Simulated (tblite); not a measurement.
Species: C3H6NSSi (doublet state).
Numbering: `[CH2:1]=[CH:2]/[CH:3]=[N:4]/[SiH2:5][S:6]` (hydrogens: H7, H8 on C1; H9 on C2; H10 on C3; H11, H12 on Si5)

The geometry is computed with GFN2-xTB (gas phase). This method treats the open shell by occupation alone, without spin polarisation.

Question: Give the optimised bond lengths and angles.

Answer: 
| bond | length (Å) | order |
| --- | --- | --- |
| C1=C2 | 1.330 | double |
| C2–C3 | 1.448 | single |
| C3=N4 | 1.258 | double |
| N4–Si5 | 1.717 | single |
| Si5–S6 | 2.116 | single |
| C1–H7 | 1.076 | single |
| C1–H8 | 1.078 | single |
| C2–H9 | 1.081 | single |
| C3–H10 | 1.097 | single |
| Si5–H11, Si5–H12 | 1.457 | single |

Bonds in one row agree within 0.01 Å and their mean is given. Orders are formal, as drawn. A selection of angles:
| angle | degrees |
| --- | --- |
| C2–C1–H7 | 122.0 |
| C2–C1–H8 | 121.5 |
| H7–C1–H8 | 116.5 |
| C1–C2–C3 | 122.6 |
| C1–C2–H9 | 121.7 |
| C3–C2–H9 | 115.6 |
| C2–C3–N4 | 121.1 |
| C2–C3–H10 | 115.6 |
| N4–C3–H10 | 123.3 |
| C3–N4–Si5 | 135.5 |
| N4–Si5–S6 | 106.3 |
| N4–Si5–H11 | 103.3 |
| N4–Si5–H12 | 117.1 |
| S6–Si5–H11 | 110.1 |
| S6–Si5–H12 | 106.0 |
| H11–Si5–H12 | 113.8 |

Torsions: C1–C2–C3–N4 180° (antiperiplanar); C2–C3–N4–Si5 179° (antiperiplanar); C3–N4–Si5–S6 -101° (anticlinal). The mirror-image conformer, all signs reversed, is as good.

Of the pairs four or more bonds apart, H8···H10 is among the closest relative to their van der Waals radii: 2.43 Å, 101 % of the sum of Bondi's values. C2 (carbon bonded to 2 C and H) is planar (angles 122.6°, 121.7° and 115.6°, sum 360.0°, 0.00 Å off the plane of its three neighbours). C3 (carbon bonded to C, N and H) is planar (angles 123.3°, 121.1° and 115.6°, sum 360.0°, 0.00 Å off the plane of its three neighbours). The 2 C–C bonds span 1.330 Å (C1=C2, drawn double) to 1.448 Å (C2–C3, drawn single), a spread of 0.118 Å. C1 (carbon bonded to C and 2 H) is planar (angles 122.0°, 121.5° and 116.5°, sum 360.0°, 0.00 Å off the plane of its three neighbours). Si5 (silicon bonded to N, S and 2 H) is distorted tetrahedral (angles from 103.3° to 117.1°).

Point group: C1 (no symmetry element, even within 0.4 Å). Its GFN2-xTB frequencies are all real (lowest 43 cm⁻¹). 3 starts were optimised and ended at 0.00, 0.24 and 0.74 kcal/mol (GFN2-xTB); the lowest of these is shown.

Time: 0.48 s wall. Hardware: one thread of an Intel Xeon 6975P-C, on a shared host. This is the geometry optimisation.
